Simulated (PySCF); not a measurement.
## The second ionisation energy along the halogens

All values are computed (PySCF 2.14, energy differences of UHF-based or UKS calculations, no spin-orbit coupling). Values in eV. The last column holds reference values (NIST; (s) semi-empirical, (t) theoretical, else measured). Unmarked ones compare directly (S terms, centres of terms, or small fine structure); those marked * lie between the lowest fine-structure levels and include a spin-orbit shift.

```
                                 element                                   configurations     PBE    PBE0  MP2 (valence)  SCS-MP2 (valence)  SCS-MP2 (valence and next inner shell)  CCSD(T) (valence)           reference
     F (aug-cc-pwCVDZ, non-relativistic)                      [He] 2s2 2p4 → [He] 2s2 2p3  35.410  35.227         34.257             34.272                                  34.279             34.284              34.950
    Cl (aug-cc-pwCVDZ, non-relativistic)                      [Ne] 3s2 3p4 → [Ne] 3s2 3p3  23.816  23.801         23.066             23.095                                  23.091             23.104              23.771
Br (aug-cc-pwCVDZ-PP with ECP10MDF, ECP)            [Ar] 3d10 4s2 4p4 → [Ar] 3d10 4s2 4p3  21.262  21.280         20.634             20.659                                  20.713             20.680              21.409
 I (aug-cc-pwCVDZ-PP with ECP28MDF, ECP)            [Kr] 4d10 5s2 5p4 → [Kr] 4d10 5s2 5p3  18.667  18.680         18.009             18.030                                  18.084             18.058              18.750
At (aug-cc-pwCVDZ-PP with ECP60MDF, ECP)  [Xe] 4f14 5d10 6s2 6p4 → [Xe] 4f14 5d10 6s2 6p3  17.686  17.683         17.009             17.029                                  17.104                n/a  17.88 ± 0.02 (s) *
```

Q: Which of these methods has the smallest mean absolute error against the measured values here?

A: PBE0, with 0.126 eV.

```
                                method  elements  mean error (eV)  mean absolute error (eV)  largest error (eV)
                                   PBE         4            0.069                     0.183               0.460
                                  PBE0         4            0.027                     0.126               0.277
                         MP2 (valence)         4           -0.728                     0.728              -0.775
                     SCS-MP2 (valence)         4           -0.706                     0.706              -0.749
SCS-MP2 (valence and next inner shell)         4           -0.678                     0.678              -0.695
                     CCSD(T) (valence)         4           -0.688                     0.688              -0.729
```

For At a determinant mixes LS terms or the coupling is close to jj, so these rows are model values.

Errors include the incompleteness of the basis and the frozen core.

"Valence" correlates the outer s and p shells and, in groups 3 to 12 and the f block, the outer d or f shell, open or full, or the next shell where the ion has no valence electron left; the wider scheme adds the next inner shell.
